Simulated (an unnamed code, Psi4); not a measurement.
Worked example: C4H5F3 + Si2H4F2 → C4H6F2 + Si2H3F3

Species: C4H5F3 `FC1CC(F)(F)C1`, singlet; Si2H4F2 `F[SiH2][SiH2]F`, singlet; C4H6F2 `FC1CC(F)C1`, singlet; Si2H3F3 `F[SiH2][SiH](F)F`, singlet. The partners trade F for H: C–F and Si–H bonds give way to C–H and Si–F.

Shapes, held fixed at every level: PBE0-D4/def2-TZVP. Flexible molecules stand in one conformer, not always the lowest. Programs: the unnamed code. Electronic energies: no zero-point or thermal term.

At CCSD(T)/CBS estimate; 1 Eh = 2625.50 kJ/mol:

| species | energy (Eh) |
| --- | --- |
| C4H5F3 | -454.568850 |
| Si2H4F2 | -780.256784 |
| C4H6F2 | -355.372305 |
| Si2H3F3 | -879.524197 |

Problem. Work out ΔE of the reaction at this level.

Solution. 
1. Products less reactants: (-355.372305) + (-879.524197) − [(-454.568850) + (-780.256784)] = -0.070868 Eh = -186.1 kJ/mol.

Other levels give -183.6 (B2PLYP/def2-TZVPP) to -168.2 kJ/mol (PBE-D4/def2-TZVPP). No measured value is set beside it here. The CBS estimate extrapolates MP2 from def2-TZVPP and def2-QZVPP and adds CCSD(T) − MP2 in the triple-zeta set, cores frozen.
